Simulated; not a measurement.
The numbers below are computed, except where a source is named.
Problem. Spin polarisation of the 4f1 shell in Ce. Start: [Xe] 4f(up 0.5, down 0.5) 5d(up 0.5, down 0.5) 6s2; electrons of 4f are moved from spin down to spin up, other shells keep equal spins. Level of theory: scalar-relativistic Kohn-Sham, SCAN, spin-polarised, spherical densities, finite nucleus; meta-GGA in the generalised Kohn-Sham scheme; Fermi nuclear charge, rms radius of each element as measured or else 0.836 A^(1/3) + 0.57 fm (a radial shooting solver on a logarithmic mesh with Libxc functionals). Estimate the energy gained and the exchange splitting at a moment of 0.75 Bohr magnetons.

Solution. At moment 0.75 the spin-polarisation energy is -0.142 eV and the 4f exchange splitting 0.749 eV, that is 0.999 eV per Bohr magneton; E = -I m^2/4 would give I = 1.007 eV.

Cost: of two timed runs behind this, the shorter needed 0.52 s of wall time and the longer 0.53 s, on one thread (processor not recorded).
